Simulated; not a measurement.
A nudged elastic band was laid between two geometries of AlCl2H4N (8 atoms, charge 0, multiplicity 1).

Method: RKS B3LYP-D4/6-31G*.

```yaml
movable_images: 7
climbing_image: yes
spring: 5.0 eV/Å²
optimiser: quadratic models (default)
start_path: through a guess of the saddle point
force_threshold: 0.05 eV/Å
iteration_limit: 60
end_points: relaxed
```

Initial state:

```xyz
8
Properties=species:S:1:pos:R:3
Al 0.019 -0.052 0.200
H -0.137 0.859 1.478
Cl 1.922 -0.046 -0.796
Cl -1.682 -0.236 -1.099
N 0.056 -1.962 0.949
H -0.660 -2.532 0.495
H 0.964 -2.394 0.770
H -0.114 -1.984 1.956
```

Final state:

```xyz
8
Properties=species:S:1:pos:R:3
Al 0.129 -0.811 -0.507
H -0.262 0.539 2.544
Cl 1.917 0.244 -0.816
Cl -1.685 -0.011 -1.196
N 0.153 -2.366 0.316
H -0.668 -2.930 0.493
H 0.991 -2.815 0.662
H -0.207 -0.197 2.456
```

Question: What changes between the two ends?

Answer: Bonds broken: Al1–H2, N5–H8. Bonds formed: H2–H8. AlCl2H4N becomes AlCl2H2N + H2.

Question: Give the energies along the band, and the barrier.

Answer: The forces met the threshold. The highest image is number 4 of 0 to 8, 1.73 eV above the first end and 0.84 eV above the last; the last end lies 0.89 eV above the first. A vibrational analysis at the climbing image gives one clearly imaginary mode, 1292i cm⁻¹: a first-order saddle point. The orbitals stay closed-shell, which can raise the energy where a bond breaks towards radicals; this wasn't checked here.

| image | path coordinate (Å) | energy (eV) | Al1–H2 (Å) | N5–H8 (Å) | H2–H8 (Å) |
| --- | --- | --- | --- | --- | --- |
| 0 | 0.00 | 0.00 | 1.58 | 1.02 | 2.88 |
| 1 | 0.42 | 0.07 | 1.58 | 1.02 | 2.45 |
| 2 | 0.85 | 0.31 | 1.59 | 1.02 | 1.97 |
| 3 | 1.27 | 0.93 | 1.66 | 1.09 | 1.47 |
| 4 | 1.70 | 1.73 | 1.80 | 1.44 | 1.00 |
| 5 | 2.20 | 1.24 | 2.12 | 1.96 | 0.77 |
| 6 | 2.71 | 0.96 | 2.53 | 2.45 | 0.75 |
| 7 | 3.21 | 0.90 | 2.90 | 2.89 | 0.74 |
| 8 | 3.72 | 0.89 | 3.36 | 3.07 | 0.74 |

Question: What is the geometry of the highest image?

Answer: 
```xyz
8
Properties=species:S:1:pos:R:3
Al 0.058 -0.419 -0.067
H -0.159 0.076 1.646
Cl 1.932 0.278 -0.732
Cl -1.714 0.021 -1.119
N 0.084 -2.074 0.823
H -0.697 -2.724 0.781
H 0.954 -2.586 0.954
H -0.091 -0.919 1.667
```

Question: What are the harmonic wavenumbers there?

Answer: 1292i, 136, 142, 240, 280, 421, 530, 570, 668, 722, 755, 952, 1467, 1582, 1759, 1815, 3515, 3616 cm⁻¹.

Time of the run: 3 min on 1 thread of AMD EPYC 9R45 96-Core Processor (Zen 5) (shared host), peak memory 0.2 GiB.
